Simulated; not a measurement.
U53+, configuration [Kr] 4d3. Calculated with a radial shooting solver on a logarithmic mesh with Libxc functionals: scalar-relativistic Kohn-Sham, SCAN, spin-polarised, spherical densities, finite nucleus; open shells are filled with parallel spins first (spin-orbit coupling, left out, can overturn this in heavy ions); meta-GGA in the generalised Kohn-Sham scheme; Fermi nuclear charge, rms radius 5.8571 fm.

Normalised radial functions P(r) = r R(r), r in bohr:

r	3d up
0.001417	0.0003
0.001802	0.0005
0.002272	0.0009
0.002888	0.0018
0.003672	0.0033
0.004668	0.0062
0.005886	0.0113
0.007483	0.0211
0.009513	0.0390
0.01209	0.0711
0.01525	0.1252
0.01939	0.2200
0.02465	0.3758
0.03133	0.6187
0.03951	0.9578
0.05023	1.4211
0.06386	1.9613
0.08118	2.4712
0.1024	2.7775
0.1301	2.7347
0.1654	2.2669
0.2103	1.5192
0.2652	0.8028
0.3372	0.3017
0.4286	0.0749
0.5449	0.0109
0.6872	0.0009
0.8736	0.0000

3d up: eigenvalue -6324.2 eV, 0 radial nodes, <r> = 0.136 bohr, 90 % of the charge inside 0.209 bohr.

Empty levels of this run are not shown, since the potential may be unsettled where no density lies.

Cost: the calculation behind this took 0.27 s of wall time on one thread (processor not recorded).
